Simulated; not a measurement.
`ClC(Cl)=[Se]` + NH₃ → `NC(Cl)=[Se]` + HCl  (substitution at a C–Cl bond)

Gas-phase electronic energies from the program, PBE0-D4/def2-TZVP geometries. CBS: MP2 limit from def2 TZ/QZ plus the TZ coupled-cluster correction, frozen cores. This one scheme is used for every species. For Se outer-core shells are correlated without core-valence functions, which leaves a few kJ/mol of doubt a bond. Scalar relativity is left out up to krypton. Each species was taken in one conformer, which may not be the lowest.

| species | MP2/def2-TZVPP energy (Eh) |
| --- | --- |
| `ClC(Cl)=[Se]` | -3357.50741 |
| NH₃ | -56.45581 |
| `NC(Cl)=[Se]` | -2953.68768 |
| HCl | -460.30264 |

(1) Work out ΔE.

Largest T1 diagnostic among the species: 0.016.

Results:

(1) ΔE = (-2953.68768) + (-460.30264) − (-3357.50741) − (-56.45581) = -0.02710 Eh = -17.0 kcal/mol. CCSD(T)/CBS gives -17.7 kcal/mol.

At CCSD(T), def2-SVP lies −4.4 kcal/mol from the extrapolated value and def2-TZVPP −0.9 kcal/mol. Leaving LDA and LC-ωPBE aside and taking each functional with its dispersion term where it has one, the values, not all of them listed here, spread over 4.4 kcal/mol, from BHLYP-D4 to BLYP-D4. LDA lies −3.1 kcal/mol from PBE without D4. From r2SCAN to r2SCAN0 (25 % exact exchange), in def2-TZVPP and without D4, ΔE moves by −1.6 kcal/mol.

Wall times of runs on species here (2 to 6 atoms): BLYP-D4/def2-TZVPP single point (4 runs), 0.2 to 1.9 s each; PBE0-D4/def2-TZVP vibrational analysis (4 runs), 1.5 to 84 s each. They ran on 2 threads of various AMD EPYC and Arm Neoverse processors (where recorded). Some hosts were shared, so the times are rough. The program was a development build.
